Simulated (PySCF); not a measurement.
Species: Mo(NHMe2)(CO)5, C7H7MoNO5 (singlet state).
Cartesian coordinates in Å at the PBE0-D3(BJ)/def2-SVP level; atoms count from 1:
```xyz
21
C7H7MoNO5 angstrom
Mo     0.135    0.160   -1.111
N      0.129    0.136    1.231
C      0.618   -1.106    1.828
C     -1.134    0.558    1.837
H      0.818    0.861    1.430
H      1.602   -1.359    1.411
H     -0.076   -1.924    1.587
H      0.699   -1.031    2.928
H     -1.057    0.638    2.937
H     -1.439    1.530    1.427
H     -1.916   -0.175    1.597
C      0.192    0.230   -3.085
O      0.228    0.274   -4.235
C      2.175    0.182   -1.106
O      3.321    0.188   -1.157
C     -1.902    0.115   -1.235
O     -3.041    0.087   -1.362
C      0.088    2.199   -1.091
O      0.055    3.345   -1.132
C      0.156   -1.878   -1.246
O      0.162   -3.016   -1.380
```

The closed-shell ground state was solved at several levels (PySCF, density fitting, gas phase). Atoms past krypton carry effective core potentials; spin–orbit coupling is left out.

```
                             level  basis functions  HOMO (eV)  LUMO (eV)  gap (eV)  dipole (D)
   PBE0/pcSseg-1 (def2-TZVP on Mo)              296      -6.37      -1.90      4.47        6.32
wB97X-D/pcSseg-1 (def2-TZVP on Mo)              296      -7.92      -0.24      7.68        6.44
```

Task: What might CAM-B3LYP/def2-SVPD (365 basis functions) give for the same quantities?

Result: HOMO -7.40 eV, LUMO -0.92 eV, gap 6.48 eV, dipole 6.37 D.

Task: Over all these levels, which gives the widest orbital gap and which the narrowest?

Result: wB97X-D/pcSseg-1 (def2-TZVP on Mo) (range-separated hybrid) has the widest, 7.68 eV, and PBE0/pcSseg-1 (def2-TZVP on Mo) (global hybrid, 25 % exact exchange) the narrowest, 4.47 eV. The two share the basis. From the narrowest to the widest the HOMO moves by -1.55 eV and the LUMO by +1.66 eV.

Task: How far do the dipole and the HOMO energy spread over the levels?

Result: The dipole runs from 6.32 to 6.44 D (mean 6.38 D) and the HOMO from -7.92 to -6.37 eV.

Wall time of the runs with 21 atoms in the input: wB97X-D/pcSseg-1 Mo:def2-TZVP NMR shielding, 58 s; PBE0/pcSseg-1 Mo:def2-TZVP NMR shielding, 61 s; TDDFT CAM-B3LYP/def2-SVPD, 1.9 min. They ran on 2 threads of Intel Xeon 6975P-C. This isn't a like-for-like benchmark. The hosts were shared, so the times are rough.
